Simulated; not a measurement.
Species: neutral tennessine. Configuration: [Rn] 5f14 6d10 7s2 7p4 7d1 (a chosen configuration; the ground configuration is not known).

Calculated with a radial shooting solver on a logarithmic mesh with Libxc functionals: non-relativistic Kohn-Sham, exchange-only r2SCAN, spin-polarised, spherical densities, point nucleus; open shells are filled with parallel spins first (spin-orbit coupling, left out, can overturn this in heavy ions); meta-GGA in the generalised Kohn-Sham scheme; relativity is left out, which matters for an element this heavy.

Energy parts (eV):
total: -1235351.00
kinetic: 1235351.00
electron-nucleus: -2923492.05
Hartree: 470075.84
exchange: -17285.78

Orbitals (lengths in bohr, moments of r in powers of bohr; <r^-3> diverges for s and p1/2):
[
 {"orbital": "1s up", "occ.": "1", "eigenvalue (eV)": "-165623.1", "<r^4>": "1.244e-07", "<1/r>": "116.4", "<r>": "0.01291", "<r^-3>": "-"},
 {"orbital": "1s down", "occ.": "1", "eigenvalue (eV)": "-165623.1", "<r^4>": "1.244e-07", "<1/r>": "116.4", "<r>": "0.01291", "<r^-3>": "-"},
 {"orbital": "2s up", "occ.": "1", "eigenvalue (eV)": "-30231.77", "<r^4>": "0.00001875", "<1/r>": "27.89", "<r>": "0.05355", "<r^-3>": "-"},
 {"orbital": "2s down", "occ.": "1", "eigenvalue (eV)": "-30231.77", "<r^4>": "0.00001875", "<1/r>": "27.89", "<r>": "0.05355", "<r^-3>": "-"},
 {"orbital": "2p up", "occ.": "3", "eigenvalue (eV)": "-29466.13", "<r^4>": "0.00001147", "<1/r>": "27.94", "<r>": "0.04504", "<r^-3>": "59510"},
 {"orbital": "2p down", "occ.": "3", "eigenvalue (eV)": "-29466.11", "<r^4>": "0.00001147", "<1/r>": "27.94", "<r>": "0.04504", "<r^-3>": "59510"},
 {"orbital": "3s up", "occ.": "1", "eigenvalue (eV)": "-8305.263", "<r^4>": "0.0005604", "<1/r>": "11.22", "<r>": "0.1309", "<r^-3>": "-"},
 {"orbital": "3s down", "occ.": "1", "eigenvalue (eV)": "-8305.258", "<r^4>": "0.0005604", "<1/r>": "11.22", "<r>": "0.1309", "<r^-3>": "-"},
 {"orbital": "3p up", "occ.": "3", "eigenvalue (eV)": "-7911.809", "<r^4>": "0.0004752", "<1/r>": "11.20", "<r>": "0.1235", "<r^-3>": "14170"},
 {"orbital": "3p down", "occ.": "3", "eigenvalue (eV)": "-7911.795", "<r^4>": "0.0004752", "<1/r>": "11.20", "<r>": "0.1235", "<r^-3>": "14170"},
 {"orbital": "3d up", "occ.": "5", "eigenvalue (eV)": "-7176.612", "<r^4>": "0.0002894", "<1/r>": "11.17", "<r>": "0.1061", "<r^-3>": "2639"},
 {"orbital": "3d down", "occ.": "5", "eigenvalue (eV)": "-7176.596", "<r^4>": "0.0002894", "<1/r>": "11.17", "<r>": "0.1061", "<r^-3>": "2639"},
 {"orbital": "4s up", "occ.": "1", "eigenvalue (eV)": "-2430.469", "<r^4>": "0.009121", "<1/r>": "5.338", "<r>": "0.2680", "<r^-3>": "-"},
 {"orbital": "4s down", "occ.": "1", "eigenvalue (eV)": "-2430.452", "<r^4>": "0.009121", "<1/r>": "5.338", "<r>": "0.2680", "<r^-3>": "-"},
 {"orbital": "4p up", "occ.": "3", "eigenvalue (eV)": "-2233.556", "<r^4>": "0.008958", "<1/r>": "5.269", "<r>": "0.2647", "<r^-3>": "4115"},
 {"orbital": "4p down", "occ.": "3", "eigenvalue (eV)": "-2233.535", "<r^4>": "0.008958", "<1/r>": "5.269", "<r>": "0.2646", "<r^-3>": "4115"},
 {"orbital": "4d up", "occ.": "5", "eigenvalue (eV)": "-1863.279", "<r^4>": "0.008322", "<1/r>": "5.145", "<r>": "0.2554", "<r^-3>": "724.1"},
 {"orbital": "4d down", "occ.": "5", "eigenvalue (eV)": "-1863.256", "<r^4>": "0.008322", "<1/r>": "5.145", "<r>": "0.2554", "<r^-3>": "724.1"},
 {"orbital": "4f up", "occ.": "7", "eigenvalue (eV)": "-1341.854", "<r^4>": "0.006439", "<1/r>": "4.975", "<r>": "0.2336", "<r^-3>": "208.5"},
 {"orbital": "4f down", "occ.": "7", "eigenvalue (eV)": "-1341.832", "<r^4>": "0.006439", "<1/r>": "4.975", "<r>": "0.2336", "<r^-3>": "208.5"},
 {"orbital": "5s up", "occ.": "1", "eigenvalue (eV)": "-645.0976", "<r^4>": "0.1221", "<1/r>": "2.666", "<r>": "0.5174", "<r^-3>": "-"},
 {"orbital": "5s down", "occ.": "1", "eigenvalue (eV)": "-645.0478", "<r^4>": "0.1221", "<1/r>": "2.666", "<r>": "0.5174", "<r^-3>": "-"},
 {"orbital": "5p up", "occ.": "3", "eigenvalue (eV)": "-555.8050", "<r^4>": "0.1346", "<1/r>": "2.587", "<r>": "0.5273", "<r^-3>": "1193"},
 {"orbital": "5p down", "occ.": "3", "eigenvalue (eV)": "-555.7526", "<r^4>": "0.1346", "<1/r>": "2.587", "<r>": "0.5273", "<r^-3>": "1193"},
 {"orbital": "5d up", "occ.": "5", "eigenvalue (eV)": "-392.4154", "<r^4>": "0.1677", "<1/r>": "2.424", "<r>": "0.5500", "<r^-3>": "191.8"},
 {"orbital": "5d down", "occ.": "5", "eigenvalue (eV)": "-392.3570", "<r^4>": "0.1676", "<1/r>": "2.424", "<r>": "0.5500", "<r^-3>": "191.8"},
 {"orbital": "5f up", "occ.": "7", "eigenvalue (eV)": "-179.4769", "<r^4>": "0.2743", "<1/r>": "2.131", "<r>": "0.6027", "<r^-3>": "44.71"},
 {"orbital": "5f down", "occ.": "7", "eigenvalue (eV)": "-179.4018", "<r^4>": "0.2741", "<1/r>": "2.132", "<r>": "0.6026", "<r^-3>": "44.72"},
 {"orbital": "6s up", "occ.": "1", "eigenvalue (eV)": "-128.8068", "<r^4>": "2.019", "<1/r>": "1.257", "<r>": "1.044", "<r^-3>": "-"},
 {"orbital": "6s down", "occ.": "1", "eigenvalue (eV)": "-128.6758", "<r^4>": "2.019", "<1/r>": "1.256", "<r>": "1.044", "<r^-3>": "-"},
 {"orbital": "6p up", "occ.": "3", "eigenvalue (eV)": "-96.5395", "<r^4>": "2.654", "<1/r>": "1.174", "<r>": "1.110", "<r^-3>": "264.2"},
 {"orbital": "6p down", "occ.": "3", "eigenvalue (eV)": "-96.4235", "<r^4>": "2.641", "<1/r>": "1.174", "<r>": "1.110", "<r^-3>": "263.8"},
 {"orbital": "6d up", "occ.": "5", "eigenvalue (eV)": "-42.8934", "<r^4>": "5.779", "<1/r>": "0.9838", "<r>": "1.313", "<r^-3>": "32.88"},
 {"orbital": "6d down", "occ.": "5", "eigenvalue (eV)": "-42.6796", "<r^4>": "5.557", "<1/r>": "0.9877", "<r>": "1.305", "<r^-3>": "33.12"},
 {"orbital": "7s up", "occ.": "1", "eigenvalue (eV)": "-16.5213", "<r^4>": "68.53", "<1/r>": "0.5036", "<r>": "2.481", "<r^-3>": "-"},
 {"orbital": "7s down", "occ.": "1", "eigenvalue (eV)": "-14.4755", "<r^4>": "67.44", "<1/r>": "0.5116", "<r>": "2.459", "<r^-3>": "-"},
 {"orbital": "7p up", "occ.": "3", "eigenvalue (eV)": "-9.1706", "<r^4>": "130.9", "<1/r>": "0.4316", "<r>": "2.876", "<r^-3>": "30.97"},
 {"orbital": "7p down", "occ.": "1", "eigenvalue (eV)": "-6.9870", "<r^4>": "135.0", "<1/r>": "0.4342", "<r>": "2.875", "<r^-3>": "31.96"},
 {"orbital": "7d up", "occ.": "1", "eigenvalue (eV)": "-0.4294", "<r^4>": "9004", "<1/r>": "0.1995", "<r>": "6.905", "<r^-3>": "0.9873"}
]

The highest occupied level is 7d up at -0.429 eV. The spin density at the nucleus is -2.053 e/bohr^3 (1s -0.134, 2s 0.015, 3s 0.052, 4s 0.042, 5s 0.105, 6s 0.533, 7s -2.667). Summed over all electrons, <r^2> = 156.5 bohr^2, which gives a Langevin (diamagnetic) susceptibility term of -124 x 10^-6 cm^3/mol. Virial ratio -V/T = 2.00000. Spin moment in Bohr magnetons: 3. The density falls to 0.001 e/bohr^3 at r = 5.07 bohr. The electron density at the nucleus is 1.165e+06 e/bohr^3.

Timing: the calculation behind this took 0.32 s (wall time) on one thread (processor not recorded).
